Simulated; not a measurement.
All-electron atom: Xe III in [Kr] 4d10 5s2 5p4.

Calculated with a radial shooting solver on a logarithmic mesh with Libxc functionals: Dirac Kohn-Sham, PBE, spin-unpolarised, spherical densities, point nucleus; open shells are shared between the two j in proportion to 2j + 1; speed of light set to 1370.36 atomic units (10 times the physical value, a model run).

Energy parts (eV):
total: -196873.674
kinetic: 196913.356
electron-nucleus: -466177.696
Hartree: 77303.015
exchange-correlation: -4912.349

Orbitals (lengths in bohr, moments of r in powers of bohr; <r^-3> diverges for s and p1/2):
orbital     occ.  eigenvalue (eV)  <r^-3>      <r^4>
1s1/2          2        -32958.96       -  2.832e-06
2s1/2          2        -5017.256       -  0.0004998
2p1/2          2        -4722.546       -  0.0003244
2p3/2          4        -4719.598    5199  0.0003250
3s1/2          2        -1041.283       -    0.02067
3p1/2          2        -916.6588       -    0.01969
3p3/2          4        -916.1033   983.3    0.01971
3d3/2          4        -684.5035   160.7    0.01578
3d5/2          6        -684.3732   160.6    0.01578
4s1/2          2        -203.5718       -     0.5776
4p1/2          2        -159.3157       -     0.7123
4p3/2          4        -159.2051   196.1     0.7132
4d3/2          4         -83.2344   25.06      1.295
4d5/2          6         -83.2143   25.04      1.295
5s1/2          2         -37.3257       -      21.92
5p1/2    1.33333         -26.5476       -      38.23
5p3/2    2.66667         -26.5337   24.78      38.29

The highest occupied level is 5p3/2 at -26.534 eV. The density falls to 0.001 e/bohr^3 at r = 3.90 bohr.

The calculation behind this needed 0.18 s (wall time) on one thread (processor not recorded).
